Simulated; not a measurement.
Species: At4+. Configuration: [Hg] 6p1.

All-electron calculation, Dirac Kohn-Sham, PBE, spin-unpolarised, spherical densities, point nucleus; open shells fill j = l - 1/2 first. Program: a radial shooting solver on a logarithmic mesh with Libxc functionals.

Energy parts (eV):
total: -623800.97
kinetic: 736848.42
electron-nucleus: -1584261.84
Hartree: 234889.63
exchange-correlation: -11277.18

Orbitals (lengths in bohr, moments of r in powers of bohr; r(max) is where P^2 peaks; r(90%) holds 90 % of the orbital's charge):
| orbital | occ. | eigenvalue (eV) | <r^2> | r(90%) | r(max) |
|---|---|---|---|---|---|
| 1s1/2 | 2 | -95800.79 | 0.0003248 | 0.0281 | 0.009289 |
| 2s1/2 | 2 | -17384.95 | 0.004850 | 0.100 | 0.05453 |
| 2p1/2 | 2 | -16716.56 | 0.003395 | 0.0872 | 0.03964 |
| 2p3/2 | 4 | -14115.76 | 0.004571 | 0.0995 | 0.04771 |
| 3s1/2 | 2 | -4272.649 | 0.03139 | 0.244 | 0.1535 |
| 3p1/2 | 2 | -3970.731 | 0.02843 | 0.235 | 0.1428 |
| 3p3/2 | 4 | -3384.398 | 0.03470 | 0.259 | 0.1590 |
| 3d3/2 | 4 | -2894.518 | 0.02633 | 0.233 | 0.1231 |
| 3d5/2 | 6 | -2771.274 | 0.02801 | 0.239 | 0.1275 |
| 4s1/2 | 2 | -1038.235 | 0.1489 | 0.520 | 0.3439 |
| 4p1/2 | 2 | -905.8879 | 0.1503 | 0.527 | 0.3409 |
| 4p3/2 | 4 | -759.4547 | 0.1802 | 0.576 | 0.3733 |
| 4d3/2 | 4 | -545.4249 | 0.1847 | 0.595 | 0.3632 |
| 4d5/2 | 6 | -518.1271 | 0.1947 | 0.610 | 0.3729 |
| 4f5/2 | 6 | -239.2515 | 0.2043 | 0.653 | 0.3254 |
| 4f7/2 | 8 | -232.7550 | 0.2100 | 0.662 | 0.3298 |
| 5s1/2 | 2 | -227.4736 | 0.6966 | 1.12 | 0.7369 |
| 5p1/2 | 2 | -180.2194 | 0.7827 | 1.20 | 0.7674 |
| 5p3/2 | 4 | -150.3400 | 0.9499 | 1.32 | 0.8418 |
| 5d3/2 | 4 | -83.0533 | 1.358 | 1.61 | 0.9484 |
| 5d5/2 | 6 | -79.0658 | 1.445 | 1.66 | 0.9759 |
| 5f5/2 | 0 | -22.2654 | 6.387 | 3.67 | 1.828 |
| 5f7/2 | 0 | -22.0896 | 6.544 | 3.71 | 1.862 |
| 6s1/2 | 2 | -57.4204 | 3.668 | 2.57 | 1.662 |
| 6p1/2 | 1 | -45.1402 | 4.653 | 2.92 | 1.848 |
| 6p3/2 | 0 | -40.5045 | 5.571 | 3.18 | 2.033 |
| 7s1/2 | 0 | -24.3249 | 14.77 | 5.08 | 3.544 |

The highest occupied level is 6p1/2 at -45.140 eV. The density falls to 0.001 e/bohr^3 at r = 3.41 bohr. Summed over all electrons, <r^2> = 39.55 bohr^2, which gives a Langevin (diamagnetic) susceptibility term of -31.3 x 10^-6 cm^3/mol.

Cost: the run behind this took 0.27 s of wall time on one thread of Intel Xeon Platinum 8259CL. The host was shared, so the time is rough.
